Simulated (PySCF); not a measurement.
Dipole moment of molecules with a metal or metalloid centre, at PBE and at PBE0.

Values in D, from PySCF. Where two bases are given, the first is that of PBE. PBE0 is a level with its own limits.

```tsv
system	basis	PBE	PBE0	PBE − PBE0
C[Si](C)(C)[CH2][GeH3] singlet	def2-SVP	0.95	0.92	0.03
Pb(H)(SiH3) singlet	def2-TZVP	1.95	1.95	0.00
In(Cl)2(Br) singlet	def2-TZVP	0.52	0.53	-0.01
Se(OMe)(SH) singlet	def2-TZVP	1.99	2.08	-0.09
Zr(O)2 singlet	def2-TZVP	7.30	7.92	-0.61
Al(H)2(OSiMe3) singlet	def2-SVP	1.06	0.95	0.11
B(H)2(Br) singlet	def2-TZVP	0.31	0.51	-0.20
B(OMe)(OSiH3)2 singlet	def2-TZVP	1.62	1.67	-0.06
Ga(OH)3(HOMe) singlet	def2-TZVP	2.32	2.39	-0.07
O[Si](O)(O)O[SiH2]O[SiH2]Cl singlet	def2-TZVP	1.47	1.46	0.02
Sn(Br)3(NH2) singlet	def2-TZVP	2.22	2.24	-0.02
Hf(I)4 singlet	def2-TZVP	0.00	0.00	0.00
C[SiH2]OB(O)O singlet	def2-TZVP	1.11	1.11	0.00
Si(SMe)4 singlet	def2-SVP	0.01	0.01	0.00
F[SiH2]C[Si](Cl)(Cl)Cl singlet	def2-TZVP	2.47	2.62	-0.16
B(OH)2(SiH3) singlet	def2-TZVP	3.35	3.39	-0.04
C[SiH2]O[SiH2]C singlet	def2-TZVP	1.38	1.36	0.03
Te(F)(OSiH3) singlet	def2-TZVP	2.03	2.22	-0.19
Si(H)2(OH)(SMe) singlet	def2-TZVP	2.07	2.15	-0.09
Te(H)(NMe2) singlet	def2-TZVP	0.73	0.69	0.05
C[Si](C)(C)C#C[SiH3] singlet	def2-SVP	0.83	0.76	0.07
Cl[SiH2]/C=C/[SiH2]Cl singlet	def2-TZVP	0.00	0.00	0.00
Si(CF3)(F)(Me)2 singlet	def2-TZVP	2.86	3.04	-0.18
Si(H)(Me)(OMe)(NH2) singlet	def2-TZVP	1.45	1.48	-0.02
```

The mean difference from PBE0 is -0.06 D (median -0.02) and the mean absolute one 0.08 D (median 0.04); PBE lies above in 8 and below in 16 of 24 cases. It is closest for Hf(I)4 singlet (0.00), Cl[SiH2]/C=C/[SiH2]Cl singlet (0.00), Si(SMe)4 singlet (0.00) and furthest off for Zr(O)2 singlet (-0.61), B(H)2(Br) singlet (-0.20), Te(F)(OSiH3) singlet (-0.19).
